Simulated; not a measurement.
Polarisabilities and homonuclear dispersion coefficients (atomic units). Calculated with a radial shooting solver on a logarithmic mesh with Libxc functionals: scalar-relativistic Kohn-Sham, LDA (Slater exchange, Perdew-Wang correlation), spin-polarised, spherical densities, finite nucleus; open shells are filled with parallel spins first (spin-orbit coupling, left out, can overturn this in heavy ions); Fermi nuclear charge, rms radius of each element as measured or else 0.836 A^(1/3) + 0.57 fm. Response by self-consistent Sternheimer equations with the Hartree and adiabatic LDA kernel, the relativistic mass of each level held fixed and spin-orbit coupling left out. For heavy and open-shell atoms this level of theory can miss by tens of per cent. "Uncoupled" leaves out the induced potential. Quadrupole and octupole values are given only where no p, d or f shell is open.

Pu: configuration [Rn] 5f6 7s2; alpha1 (bohr^3) 142.1; alpha1, uncoupled 302.5; recommended alpha1 132 +/- 20
Bi+: configuration [Hg] 6p2; alpha1 (bohr^3) 27.21; alpha1, uncoupled 42.74; C6 250.9
Ce3+: configuration [Xe] 4f1; alpha1 (bohr^3) 7.601; alpha1, uncoupled 13.40; C6 46.74
As: configuration [Ar] 3d10 4s2 4p3; alpha1 (bohr^3) 33.23; alpha1, uncoupled 47.88; C6 282.1; recommended alpha1 30 +/- 1
W2+: configuration [Xe] 4f14 5d4; alpha1 (bohr^3) 13.64; alpha1, uncoupled 19.77; C6 82.96
Es: configuration [Rn] 5f11 7s2; alpha1 (bohr^3) 113.6; alpha1, uncoupled 205.5; C6 1597; recommended alpha1 118 +/- 20

Recommended values: Schwerdtfeger and Nagle, table of static dipole polarisabilities (2023 update), measured or computed.

Cost: 6 timed runs behind this needed 0.93 to 5.9 s of wall time each (median 1.9 s), on one thread (processor not recorded).
